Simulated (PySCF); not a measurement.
One of the candidates below gave these computed data.

All candidates are C6H11FOSi.

| technique | computed result |
| --- | --- |
| NMR, other nuclei | isotropic shieldings of nuclei other than C and H, by class: -469 (1 O), 391 (1 F), 362 (1 Si) ppm [GIAO PBE0/pcSseg-1] |
| 1H NMR | chemical shifts (computed TMS as zero) by class: 7.48 (1 H), 6.61 (1 H), 5.86 (1 H), 5.18 (1 H), 1.81 (1 H), 1.73 (1 H), 1.40 (1 H), 1.14 (3 H), 0.80 (1 H) ppm [GIAO PBE0/pcSseg-1] |
| 13C NMR | chemical shifts (computed TMS as zero) by class: 236.0 (1 C), 139.2 (1 C), 133.1 (1 C), 19.7 (1 C), 19.6 (1 C), 17.6 (1 C) ppm [GIAO PBE0/pcSseg-1] |
| Dipole | 0.78 D [PBE0/pcSseg-1] |
| Rotational structure | rotational constants A, B, C: 3.066, 0.654, 0.584 GHz [GFN2-xTB] |

Gas-phase values; electronic properties from PySCF, density fitting. Levels stand in brackets. Geometry: GFN2-xTB, one conformer, isolated molecule. NMR values are class means; diastereotopic atoms form classes of their own.

Question: Which candidate is it?
A. `C=CC(=O)[Si@@H](F)CCC`
B. `C[C@@H]1C[C@]12COC[Si@@H]2F`
C. `C=C(C)[C@@H]1CCO[Si@H]1F`

Answer: A. It is `C=CC(=O)[Si@@H](F)CCC`. Numbering: `[CH2:1]=[CH:2][C:3](=[O:4])[Si@@H:5]([F:6])[CH2:7][CH2:8][CH3:9]`. Its formula, C6H11FOSi, gives 2 degrees of unsaturation: 0 rings and 2 π bonds in the structure found. 6 carbons fall into 6 classes; from least to most shielded: carbonyl carbon [C3] (236.0 ppm), alkene CH carbon [C2] (139.2 ppm), terminal =CH2 carbon [C1] (133.1 ppm), chain CH2 carbon [C8] (19.7 ppm), sp3 carbon bound to silicon [C7] (19.6 ppm), methyl carbon [C9] (17.6 ppm). Hydrogen classes from least to most shielded: 1 H on an alkene CH carbon, C2 (7.48 ppm), 1 H on a terminal =CH2 carbon, C1 (6.61 ppm), 1 H on a terminal =CH2 carbon, C1 (5.86 ppm), 1 H on a fluorine-bound silicon, Si5 (5.18 ppm), 1 H on a chain CH2 carbon, C8 (1.81 ppm), 1 H on a chain CH2 carbon, C8 (1.73 ppm), 1 H on an sp3 carbon bound to silicon, C7 (1.40 ppm), 3 H on a methyl carbon, C9 (1.14 ppm), 1 H on an sp3 carbon bound to silicon, C7 (0.80 ppm). The other shieldings belong to: -469 ppm, carbonyl oxygen [O4]; 391 ppm, silicon-bound fluorine [F6]; 362 ppm, fluorine-bound silicon [Si5]. The optimised geometry has point group C1 and is an asymmetric top.

The others, at the same levels:
- `C=C(C)[C@@H]1CCO[Si@H]1F` fails: its computed 13C shifts are 151.0 (1 C), 111.6 (1 C), 70.0 (1 C), 39.7 (1 C), 33.2 (1 C), 29.8 (1 C) ppm, 1H shifts are 5.07 (1 H), 4.84 (1 H), 4.78 (1 H), 4.42 (1 H), 4.34 (1 H), 2.09 (1 H), 1.96 (1 H), 1.94 (1 H), 1.93 (3 H) ppm and rotational constant A is 1.947 GHz (against 3.066 GHz).
- `C[C@@H]1C[C@]12COC[Si@@H]2F` fails: its computed 13C shifts are 79.2 (1 C), 62.7 (1 C), 23.3 (1 C), 19.3 (1 C), 17.4 (1 C), 15.9 (1 C) ppm, 1H shifts are 5.09 (1 H), 4.02 (1 H), 3.99 (1 H), 3.54 (1 H), 3.50 (1 H), 1.32 (1 H), 1.15 (3 H), 1.06 (1 H), 0.30 (1 H) ppm and rotational constant A is 1.887 GHz (against 3.066 GHz).

Each candidate is one conformer, not necessarily the lowest. The conformers computed, where there is a choice (atom-mapped SMILES and torsion angles):
- `[CH2:1]=[CH:2][C:3](=[O:4])[Si@@H:5]([F:6])[CH2:7][CH2:8][CH3:9]`: C1–C2–C3–O4 -3°, C2–C3–Si5–F6 13°, C3–Si5–C7–C8 -170°, Si5–C7–C8–C9 -66°

The conformers of `C=C(C)[C@@H]1CCO[Si@H]1F` and `C[C@@H]1C[C@]12COC[Si@@H]2F` aren't listed.

Timing: 3 timed runs behind this (PBE0/pcSseg-1 NMR shielding; inputs of 20 atoms) took 49 to 86 s of wall time each, on one thread of Arm Neoverse N1 or Arm Neoverse V1. The hosts were shared, so the times are rough.
